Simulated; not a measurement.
Reactions of `C=C(N)O`.

Computed with an electronic-structure code on PBE0-D4/def2-TZVP structures; ΔE is electronic, products minus reactants. CCSD(T)/CBS is the MP2 limit (def2-TZVPP, def2-QZVPP) plus CCSD(T) − MP2 in def2-TZVPP, frozen cores. This one scheme is used for every species, atoms too. Functionals use def2-TZVPP. No spin–orbit coupling; open shells (•) take unrestricted orbitals. Spin–orbit coupling would lower the free atoms: a little for C, O. For Ge outer-core shells are correlated without core-valence functions, so the limit isn't a true one: a few kJ/mol of doubt a bond, and 10 to 20 or more in all where bonds break to atoms. Scalar relativity is left out up to krypton. Each species was taken in one conformer, which may not be the lowest.

| reaction | B2PLYP (kJ/mol) | MP2/CBS(def2) (kJ/mol) | CCSD/CBS(def2) (kJ/mol) |
| --- | --- | --- | --- |
| `C=C(N)O` → `CC(N)=O` | -104 | -99 | -97 |
| `C=C(N)O` + CH₃OH → `C=C(N)OC` + H₂O | -13 | -22 | -17 |
| `C=C(N)O` + HCl → `C=C(O)Cl` + NH₃ | 31 | 26 | 32 |
| `C=C(N)O` → 2 C• + 5 H• + N• + O• | 3505 | 3603 | 3468 |
| `C=C(N)O` + CH₃OH → `C=C(O)OC` + NH₃ | -6 | -7 | -6 |
| `C=C(N)O` + `[OH][GeH3]` → `C=C(N)[O][GeH3]` + H₂O | 1 | -8 | -5 |
| `C=C(N)O` → `NC1CO1` | 81 | 75 | 78 |

(1) Give the CCSD(T)/CBS values in the same order. (Best estimate.)

Largest T1 diagnostic: 0.014, for `CC(N)=O`.

Results:

(1) The program gave: -97, -19, 29, 3530, -8, -7, 77 kJ/mol.

Wall times of runs on species here (2 to 12 atoms): PBE0-D4/def2-TZVPP single point (12 runs), 0.2 to 4.2 s each; PBE0-D4/def2-TZVP relaxation (12 runs), 0.65 to 48 s each; MP2/def2-QZVPP single point (7 runs), 8.5 to 39 s each; PBE0-D4/def2-TZVP vibrational analysis (10 runs), 0.8 s to 3.6 min each. They ran on 2 to 4 threads of various AMD EPYC, Arm Neoverse and Intel Xeon processors (where recorded). Some hosts were shared, and the program was a development build.
